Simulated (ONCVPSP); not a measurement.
**Logarithmic derivatives: Th (Z = 90), ONCV**

```
Element                 : Th (Z = 90)
Generator               : ONCVPSP 4.0.1
Type                    : optimised norm-conserving Vanderbilt (ONCV)
Functional              : PBEsol
Relativity              : scalar-relativistic
Frozen core             : [Xe] 4f14 5d10
Valence charge          : 12
Reference configuration : 6s2 6p6 6d2 7s2
Partial waves           : 6s+7s: rc 2.40 bohr, ncon 4, nbas 8, qcut 4.2 1/bohr, 2 projectors; 6p: rc 2.30 bohr, ncon 4, nbas 7, qcut 6.3 1/bohr, 2 projectors, debl 1.5 Ha; 6d: rc 4.00 bohr, ncon 3, nbas 8, qcut 4.4 1/bohr, 3 projectors, debl 2 Ha; f scattering state at 0.19 Ha: rc 4.25 bohr, ncon 4, nbas 9, qcut 2.4 1/bohr, 2 projectors, debl 3.3 Ha
Local potential         : polynomial inside 1.45 bohr (lpopt 5, dvloc0 1 Ha)
Core correction         : none
```

In the f channel the program set the typed energies aside and used -0.141, 3.159 Ha.

The phase is arctan(r·R′/R) of the radial function R(r), unwrapped; energies in Ha, scanned from -3 to 5 Ha. A pole is an energy at which the radial function vanishes at the test radius. The pseudo phase is shifted by a multiple of π to meet the all-electron one at the reference energy, and phase errors are pseudo minus all-electron; the curves can meet again beyond the range given. Levels narrower than the energy grid can be missing from the lists of poles. Where the grid stepped over a known ghost or core level, its pole and its step of π were put in at the level’s energy.

```csv
channel,radius (bohr),reference energy (Ha),"poles, all-electron","poles, pseudo",unbroken range about the reference energy with phases within 0.05 rad,phase error 1 Ha above the reference energy (rad)
s,2.44,-0.16,"-1.46, 3.28","-1.46, -1.35, 3.22",-1.3 to 4.7,+0.002
p,2.34,-0.86,-0.17,"-0.17, 2.86",below 2.0,-0.000
d,4.06,-0.11,"0.03, 1.49, 3.81","0.03, 1.49, 3.81",below 4.9,-0.000
f,4.31,-0.14,"-0.13, 0.85, 2.35, 4.51","-0.12, 1.41, 3.36",-0.1 to -0.1,+0.387
```

Note: ghosts flagged at negative energy: s at -36.7 eV; GHOST(+) flagged for p at 78.9 eV, f at 91.8 eV, d at 160.7 eV, f at 265.6 eV, f at 594.9 eV. A true bound ghost makes a file unfit for plane-wave use.

Phases in the d channel:

```
E (Ha)  all-electron  pseudo
 -2.98         1.457   1.457
 -2.54         1.446   1.446
 -2.10         1.431   1.431
 -1.66         1.409   1.409
 -1.22         1.374   1.374
 -0.78         1.300   1.300
 -0.34         0.897   0.897
  0.10        -1.662  -1.662
  0.54        -2.985  -2.988
  0.98        -4.537  -4.538
  1.42        -4.696  -4.696
  1.86        -4.801  -4.801
  2.30        -5.135  -5.135
  2.74        -7.572  -7.573
  3.18        -7.770  -7.771
  3.62        -7.834  -7.834
  4.06        -7.879  -7.879
  4.50        -7.939  -7.940
  4.94        -8.130  -8.175
```

The ONCVPSP run behind this took 8.8 s of wall time on one thread (processor not recorded).
